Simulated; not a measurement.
Input:

Input:
```yaml
crystal:
  periodic: [false, false, false]
  atoms:
    - {symbol: C, position_ang: [-2.67209312, -0.62425138, -0.35154875]}
    - {symbol: C, position_ang: [-1.45613813, 0.05459379, 0.27227649]}
    - {symbol: C, position_ang: [-0.18697092, -0.15340598, -0.55158460]}
    - {symbol: C, position_ang: [1.05179778, 0.51320877, 0.05915452]}
    - {symbol: C, position_ang: [2.25579131, 0.37315127, -0.79546095]}
    - {symbol: O, position_ang: [1.25394354, -0.09781658, 1.34215466]}
    - {symbol: H, position_ang: [-2.51958755, -1.70309509, -0.43384093]}
    - {symbol: H, position_ang: [-3.56953010, -0.46101952, 0.24806397]}
    - {symbol: H, position_ang: [-2.86856991, -0.24140437, -1.35629713]}
    - {symbol: H, position_ang: [-1.29158716, -0.32639311, 1.28134334]}
    - {symbol: H, position_ang: [-1.64531925, 1.12856804, 0.37275820]}
    - {symbol: H, position_ang: [-0.32940499, 0.24580255, -1.55999327]}
    - {symbol: H, position_ang: [0.02248249, -1.22205192, -0.65742579]}
    - {symbol: H, position_ang: [0.82505537, 1.58108977, 0.19561170]}
    - {symbol: H, position_ang: [2.51443957, 1.12859476, -1.52456288]}
    - {symbol: H, position_ang: [2.79440729, -0.56579235, -0.80240885]}
    - {symbol: H, position_ang: [2.08174420, 0.23845490, 1.70249391]}
basis:
  gaussian:
    orbitals: def2-TZVPD
hamiltonian:
  xc: {name: PBE0}
magnetization: {spin_polarized: true, initial_magnetization: 1}
output: {forces: true}
```

### Question
What final total energy does it print?

### Answer
-272.09353 Eh (PBE0/def2-TZVPD). The basis has 324 functions.

It need not be the lowest isomer of its formula.
